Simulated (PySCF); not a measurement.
**Computed properties of C3H5ClOSi, SMILES Cl[Si@H]1COC=C1**

C3H5ClOSi, SMILES C1[Si@@H](Cl)COC=1. Geometry optimised at B3LYP-D3(BJ)/def2-SVP. The structure was generated by enumeration; whether it is a known compound was not checked. One conformer was computed; it need not be the lowest. All values are computed for the isolated molecule unless a solvent is named; none is compared with measurement here.

**Structure.** All 27 harmonic modes at B3LYP-D3(BJ)/def2-SVP (PySCF) are real, so it is a minimum. With heavy atoms numbered as in [Cl:1][Si@@H:2]1[CH:3]=[CH:4][O:5][CH2:6]1, the shortest bond between them is C4–O5 at 1.346 Å and the longest Cl1–Si2 at 2.091 Å.

**Vibrations.** The strongest infrared lines (harmonic, unscaled, degenerate partners summed) lie at 1612 cm⁻¹ (192 km/mol, C 86 %, H 11 %), 866 cm⁻¹ (180 km/mol, H 76 %, C 12 %, Si 10 %), 2252 cm⁻¹ (117 km/mol, H 97 %). The softest mode is at 97 cm⁻¹ and the zero-point energy is 47.4 kcal/mol.

**Electronic structure.** PBE0/def2-TZVP (PySCF) places the frontier levels at -7.12 and -0.43 eV, a gap of 6.69 eV, and gives a dipole moment of 1.58 D and a mean polarisability of 71.8 bohr³. PBE/def2-TZVP (PySCF) at the same geometry gives -5.94 and -1.37 eV, so its gap is 2.12 eV narrower. An orbital gap is neither the optical nor the fundamental gap.

**Excitations.** TDDFT-CAM-B3LYP/def2-SVPD (PySCF) has S1 at 5.92 eV (209 nm, f = 0.154, bright); the most intense of the 10 singlets computed lies at 5.92 eV (f = 0.15). T1 (TDA) is at 4.02 eV. TDDFT-PBE/def2-SVPD (PySCF) puts S1 at 5.29 eV. No vertical singlet excitation falls in the visible range (under 3.1 eV).

**NMR.** GIAO shifts at PBE0/pcSseg-1 (PySCF) (non-relativistic, atoms alike by connectivity averaged): ¹³C from 66.0 to 179.7 ppm against TMS; ¹H from 4.1 to 7.6 ppm against TMS; ²⁹Si at 18.8 ppm against TMS. Without spin–orbit terms, shifts of atoms bonded to Cl or Br come out too high.

**Solvation.** SMD-B3LYP/6-31G* (PySCF) gives -1.0 kcal/mol in water, -4.1 kcal/mol in tetrahydrofuran, -3.1 kcal/mol in n-hexane (1 M in both phases, gas-phase geometry); of these solvents tetrahydrofuran holds the molecule best.
